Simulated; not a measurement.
Reaction (ligand exchange at the Si–N bond): `CN(C)[Si]N` + HCl → `N[Si]Cl` + `CNC`

Computed with an electronic-structure code on PBE0-D4/def2-TZVP structures; ΔE is electronic, products minus reactants. CCSD(T)/CBS is the MP2 limit (def2-TZVPP, def2-QZVPP) plus CCSD(T) − MP2 in def2-TZVPP, frozen cores. This one scheme is used for every species. DFT in def2-TZVPP. Each species was taken in one conformer, which may not be the lowest.

`CN(C)[Si]N`:

Cartesian coordinates in Å:
```
C 0.843 0.313 0.804
N -0.384 0.108 0.078
C -1.546 0.519 0.833
Si -0.649 -0.557 -1.491
N 0.932 -1.014 -1.982
H 0.912 -0.347 1.680
H 1.715 0.133 0.175
H 0.911 1.347 1.166
H -2.452 0.354 0.244
H -1.641 -0.049 1.768
H -1.496 1.585 1.094
H 1.801 -0.981 -1.471
H 1.055 -1.411 -2.899
```

HCl:

Z-matrix (Å, degrees):
```
Cl
H 1 1.279
```

`N[Si]Cl`:

Z-matrix (Å, degrees):
```
N
Si 1 1.701
H 1 1.010 2 126.0
H 1 1.009 2 121.0 3 180.0
Cl 2 2.104 1 98.2 3 0.0
```

`CNC`:

Cartesian coordinates in Å:
```
C -0.080 0.825 0.879
N -0.658 0.118 -0.239
C 0.292 -0.738 -0.911
H -0.848 1.412 1.387
H 0.681 1.522 0.515
H 0.404 0.169 1.624
H -1.451 -0.428 0.072
H 1.073 -0.125 -1.371
H -0.205 -1.292 -1.710
H 0.792 -1.463 -0.246
```

| level | ΔE (kcal/mol) |
| --- | --- |
| LDA (SPW92) | -7.6 |
| BLYP-D4 | -9.5 |
| r2SCANh-D4 | -10.3 |
| CAM-B3LYP | -11.0 |

(1) What does CCSD(T)/CBS give? (Best estimate.)

(2) What do rigid-rotor, harmonic-oscillator terms from PBE0-D4/def2-TZVP frequencies (298.15 K, 1 bar) make of the CCSD(T)/CBS value? (Best estimate.)

Largest T1 diagnostic among the species: 0.013.

Results:

(1) The program gave: -9.4 kcal/mol. The listed levels differ from it by 1.8, -0.1, -0.9, -1.6 kcal/mol.

(2) The calculation gave: ΔZPE = +2.9 kcal/mol, ΔH = -7.3 kcal/mol, ΔS = 20 J/(mol·K), ΔG = -8.7 kcal/mol.

In def2-TZVPP, CCSD(T) changes the Hartree–Fock value by +5.6 kcal/mol (the triples alone add +0.7 kcal/mol) and MP2 changes it by +5.9 kcal/mol. At CCSD(T), def2-SVP lies +0.9 kcal/mol from the extrapolated value and def2-TZVPP +1.0 kcal/mol.

CCSD(T)/CBS has its own doubt, a few kJ/mol and more with outer-core shells, so smaller differences from it don't rank the levels.

Wall-clock times of runs on species here (2 to 13 atoms): CCSD(T)/def2-SVP single point (4 runs), 0.1 to 9 s each on 2 to 4 threads; PBE0-D4/def2-TZVPP single point (4 runs), 0.2 to 4 s each on 2 to 4 threads; r2SCANh-D4/def2-TZVPP single point (4 runs), 0.6 to 7 s each on 2 to 4 threads; CCSD(T)/def2-TZVPP single point (4 runs), 0.25 s to 4.5 min each on 2 to 4 threads; MP2/def2-QZVPP single point (2 runs), 12 to 35 s each on 2 to 4 threads; CCSD(T)/def2-QZVPP single point (2 runs), 0.95 s to 6.5 min each on 2 threads. The processor was Arm Neoverse V1 (where recorded). Some hosts were shared, and the program was a development build.
